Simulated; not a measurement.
Rg, 111 electrons, occupied as [Rn] 5f14 6d10 7s1 (a chosen configuration; the ground configuration is not known). All-electron calculation, scalar-relativistic Kohn-Sham, SCAN, spin-unpolarised, spherical densities, finite nucleus; meta-GGA in the generalised Kohn-Sham scheme; Fermi nuclear charge, rms radius 6.05 fm (estimated from 0.836 A^(1/3) + 0.57 fm). Program: a radial shooting solver on a logarithmic mesh with Libxc functionals.

Unscreened Slater integrals over Kohn-Sham orbitals (eV).

\begin{tabular}{lr}
integral & value \\ \hline
F0(6d,6d) & 13.331 \\
F2(6d,6d) & 6.9149 \\
F4(6d,6d) & 4.5675 \\
F0(6d,7s) & 10.848 \\
G2(6d,7s) & 3.8971 \\
F0(6d,6p) & 15.722 \\
F2(6d,6p) & 7.4578 \\
G1(6d,6p) & 8.2197 \\
G3(6d,6p) & 5.1553 \\
F0(6d,5f) & 17.036 \\
F2(6d,5f) & 4.7899 \\
F4(6d,5f) & 2.3331 \\
G1(6d,5f) & 1.5835 \\
G3(6d,5f) & 1.4180 \\
G5(6d,5f) & 1.1430 \\
F0(7s,7s) & 9.6217 \\
F0(7s,6p) & 11.823 \\
G1(7s,6p) & 1.2521 \\
F0(7s,5f) & 12.360 \\
G3(7s,5f) & 0.46657 \\
F0(6p,6p) & 20.356 \\
F2(6p,6p) & 11.181 \\
F0(6p,5f) & 23.911 \\
F2(6p,5f) & 9.6362 \\
G2(6p,5f) & 4.6403 \\
G4(6p,5f) & 3.6958 \\
F0(5f,5f) & 33.670 \\
F2(5f,5f) & 17.158 \\
F4(5f,5f) & 11.444 \\
F6(5f,5f) & 8.5075 \\
\end{tabular}

Timing: the calculation behind this took 0.23 s of wall time on one thread (processor not recorded).
